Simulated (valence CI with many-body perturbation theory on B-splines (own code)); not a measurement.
# Es58+: fill in the table

Computed by relativistic CI+MBPT: five valence electrons over a frozen Dirac-Fock core [Kr], a basis of 7 s, 7 p, 8 d, 6 f, 4 g, 1 h functions for each j, with the one-electron correlation potential Σ1, the two-electron term Σ2, the three-electron term Σ3, Breit, model QED; selected CI, second order for the rest (own B-spline code, finite nucleus).

The last digits are not significant, and no measured levels were compared; by estimate large intervals hold to a few tenths of a per cent, small ones and those within an open d or f shell to about a per cent. The list stops below the first excitations out of the core. Only levels of the ground parity were solved; by the run's estimate the other parity begins above the list, which can be wrong where configurations are misplaced.

| Level | E (cm⁻¹) |
| --- | --- |
| (4d3/2^4 4d5/2) J=5/2 | 0 |
| (4d3/2^3 4d5/2^2) J=5/2 [a] | 611190 |
| (4d3/2^3 4d5/2^2) J=7/2 [a] | 664480 |
| (4d3/2^3 4d5/2^2) J=3/2 [a] | 673280 |
| (4d3/2^3 4d5/2^2) J=11/2 | 675310 |
| (4d3/2^3 4d5/2^2) J=9/2 | 699660 |
| (4d3/2^3 4d5/2^2) J=5/2 [b] | ? |
| (4d3/2^3 4d5/2^2) J=7/2 [b] | ? |
| (4d3/2^3 4d5/2^2) J=1/2 | ? |
| (4d3/2^3 4d5/2^2) J=3/2 [b] | ? |
| (4d3/2^2 4d5/2^3) J=5/2 [a] | ? |
| (4d3/2^2 4d5/2^3) J=7/2 [a] | 1313100 |
| (4d3/2^2 4d5/2^3) J=11/2 | 1319100 |
| (4d3/2^2 4d5/2^3) J=9/2 [a] | ? |
| (4d3/2^2 4d5/2^3) J=1/2 [a] | 1346500 |
| (4d3/2^2 4d5/2^3) J=13/2 | 1347000 |
| (4d3/2^2 4d5/2^3) J=3/2 [a] | 1355800 |
| (4d3/2^2 4d5/2^3) J=5/2 [b] | 1359200 |
| (4d3/2^2 4d5/2^3) J=9/2 [b] | 1387900 |
| (4d3/2^2 4d5/2^3) J=7/2 [b] | 1397800 |

Levels are named by their leading jj configuration (3d3/2^4 stands for four electrons in 3d with j = 3/2), which in mixed levels can hold well under half, so a name can repeat and another be missing. Letters in brackets count levels of one name in rising energy.

Problem. The levels stand in rising order. What does the calculation give for the missing energies?

Solution. (4d3/2^3 4d5/2^2) J=5/2 [b] 718250; (4d3/2^3 4d5/2^2) J=7/2 [b] 736580; (4d3/2^3 4d5/2^2) J=1/2 740650; (4d3/2^3 4d5/2^2) J=3/2 [b] 826470; (4d3/2^2 4d5/2^3) J=5/2 [a] 1268800; (4d3/2^2 4d5/2^3) J=9/2 [a] 1326300.

Cost: the calculation behind this took 3.5 min on one thread of Arm Neoverse V2. The host was shared, so the time is rough.
